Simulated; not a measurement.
Values are calculated unless marked as measured or tabulated.
Hs+, 107 electrons, occupied as [Rn] 5f14 6d4 7s2 6f1 (not the ground configuration). Level of theory: scalar-relativistic Kohn-Sham, r2SCAN, spin-unpolarised, spherical densities, finite nucleus; meta-GGA in the generalised Kohn-Sham scheme; Fermi nuclear charge, rms radius 5.97 fm (estimated from 0.836 A^(1/3) + 0.57 fm) (a radial shooting solver on a logarithmic mesh with Libxc functionals).

Radial electron density D(r) = 4 pi r^2 rho(r):

r (bohr),D(r) (e/bohr)
0.002663,127.1
0.003176,140.9
0.003787,152.9
0.004479,161.5
0.005341,166.5
0.006369,166.6
0.007595,161.9
0.008984,154.4
0.01071,146.1
0.01277,141.5
0.01523,144.9
0.01816,159.0
0.02149,180.9
0.02562,205.7
0.03055,221.9
0.03643,220.7
0.04344,202.9
0.05139,183.0
0.06128,177.4
0.07307,194.5
0.08714,217.6
0.1039,217.7
0.1229,188.7
0.1466,154.8
0.1748,150.2
0.2084,167.4
0.2485,164.8
0.294,128.5
0.3505,84.49
0.418,66.19
0.4984,67.63
0.5944,64.72
0.7031,52.08
0.8384,37.12
0.9997,25.97
1.192,17.96
1.422,11.78
1.682,7.522
2.005,4.652
2.391,2.816
2.851,1.533
3.373,0.7188
4.022,0.2767
4.796,0.1304
5.719,0.1164
6.819,0.1304
8.067,0.1327
9.619,0.1099
11.47,0.06689
13.68,0.02736
16.31,0.007055
19.29,0.001204
23.01,0.0001104

D(r) has 6 maxima, at r = 0.00583, 0.0331, 0.0952, 0.226, 0.523, 7.57 bohr, and minima at 0.0131, 0.0584, 0.164, 0.435, 5.41 bohr, inside which lie 1.78, 10.54, 30.35, 62.76, 106.15 electrons.

Timing: the run behind this took 0.24 s of wall time on one thread (processor not recorded).
